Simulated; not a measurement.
Isolated molecules relaxed with PBE0-D4/def2-TZVP; ΔE leaves out vibrations. CBS: MP2 limit from def2 TZ/QZ plus the TZ coupled-cluster correction, frozen cores. This one scheme is used for every species. One conformer a species, not always the lowest.

`C[SiH](O)CF` + H₂O → `O[SiH](O)CF` + CH₄  (formal hydrolysis of the Si–C bond)

```
      species  HF/CBS(def2) energy (Eh)
`C[SiH](O)CF`                -543.24682
          H₂O                 -76.06721
`O[SiH](O)CF`                -579.14569
          CH₄                 -40.21695
```

Work out ΔE.

ΔE = (-579.14569) + (-40.21695) − (-543.24682) − (-76.06721) = -0.04861 Eh = -127.6 kJ/mol. CCSD(T)/CBS gives -108.4 kJ/mol.

Largest T1 diagnostic among the species: 0.011.

In def2-TZVPP, CCSD(T) changes the Hartree–Fock value by +16.5 kJ/mol (the triples alone add +1.6 kJ/mol) and MP2 changes it by +15.6 kJ/mol. The D4 term adds +3.6 kJ/mol with B3LYP and +2.1 kJ/mol with PBE0; it sums over pairs of atoms, weighted by their polarisabilities, and B3LYP, whose exchange is more repulsive, gets the larger term.

B3LYP here is the variant with VWN-RPA as its local correlation; programs differ in this.

Wall times of runs on species here (3 to 12 atoms): PBE0-D4/def2-TZVPP single point (4 runs), 0.2 to 3.4 s each; CCSD(T)/def2-TZVPP single point (4 runs), 0.3 s to 2.2 min each. They ran on 2 to 4 threads of Arm Neoverse V1 or Intel Xeon Platinum 8259CL (where recorded). Some hosts were shared with other jobs. The program was a development build.
